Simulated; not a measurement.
Calculated with an electronic-structure code (gas phase, PBE0-D4/def2-TZVP geometries, no zero-point term in ΔE). CBS: MP2 limit from def2 TZ/QZ plus the TZ coupled-cluster correction, frozen cores. This one scheme is used for every species. Functionals use def2-TZVPP. Each species was taken in one conformer, which may not be the lowest.

Reaction (redistribution): `N#C[SiH3]` + `F[SiH2]C(F)Cl` → `N#C[SiH2]Cl` + `FC[SiH2]F`

`N#C[SiH3]`:

```xyz
6

N     1.692   -1.140    1.291
C     0.884   -0.597    0.675
Si   -0.411    0.277   -0.313
H    -0.247   -0.136   -1.724
H    -0.190    1.730   -0.147
H    -1.728   -0.133    0.219
```

`F[SiH2]C(F)Cl`:

```xyz
8

F     0.288    1.884    0.825
Si    0.369    0.811   -0.352
C    -0.221   -0.856    0.343
F    -0.090   -1.812   -0.632
Cl   -1.925   -0.724    0.823
H     1.783    0.687   -0.775
H    -0.523    1.210   -1.460
H     0.319   -1.199    1.228
```

`N#C[SiH2]Cl`:

```xyz
6

N    -0.583   -1.736    1.624
C    -0.323   -0.897    0.880
Si    0.082    0.468   -0.294
Cl    1.045   -0.333   -1.897
H     0.967    1.415    0.408
H    -1.188    1.083   -0.721
```

`FC[SiH2]F`:

Cartesian coordinates in Å:
```
F 1.562 -0.316 1.109
C 0.806 0.480 0.259
Si -0.787 -0.382 -0.250
F -0.453 -1.611 -1.216
H 1.419 0.731 -0.614
H 0.574 1.418 0.779
H -1.620 0.588 -1.003
H -1.501 -0.908 0.936
```

| level | ΔE (kcal/mol) |
| --- | --- |
| revPBE | -32.6 |
| BLYP | -32.6 |
| RPA@PBE/def2-TZVPP | -32.4 |
| MP2/CBS(def2) | -35.9 |

(1) What does CCSD(T)/CBS give? (Estimate.)

(2) What do rigid-rotor, harmonic-oscillator terms from PBE0-D4/def2-TZVP frequencies (298.15 K, 1 bar) make of the CCSD(T)/CBS value? (Best estimate.)

Largest T1 diagnostic among the species: 0.013.

Results:

(1) The calculation gave: -34.5 kcal/mol. The listed levels differ from it by 1.9, 1.9, 2.1, -1.4 kcal/mol.

(2) The program gave: ΔZPE = +2.0 kcal/mol, ΔH = -32.6 kcal/mol, ΔS = 12 J/(mol·K), ΔG = -33.5 kcal/mol.

From PBE to PBE0 (25 % exact exchange), in def2-TZVPP and without D4, ΔE moves by −1.8 kcal/mol. At CCSD(T), def2-SVP lies +2.5 kcal/mol from the extrapolated value and def2-TZVPP +0.6 kcal/mol. In def2-TZVPP, CCSD(T) changes the Hartree–Fock value by +2.9 kcal/mol (the triples alone add +0.7 kcal/mol) and MP2 changes it by +1.5 kcal/mol.

CCSD(T)/CBS has its own doubt, a few kJ/mol and more with outer-core shells, so smaller differences from it don't rank the levels.

Wall times of runs on species here (6 to 8 atoms): CCSD(T)/def2-SVP single point (4 runs), 0.4 to 3 s each; PBE0-D4/def2-TZVPP single point (4 runs), 0.65 to 3.2 s each; PBE0-D4/def2-TZVP relaxation (4 runs), 4.7 to 24 s each; CCSD(T)/def2-TZVPP single point (4 runs), 4.8 to 94 s each; PBE0-D4/def2-TZVP vibrational analysis (4 runs), 17 s to 1.7 min each. They ran on 2 to 4 threads of Arm Neoverse V1 or Arm Neoverse V2 (where recorded). Some hosts were shared, so the times are rough. The program was a development build.
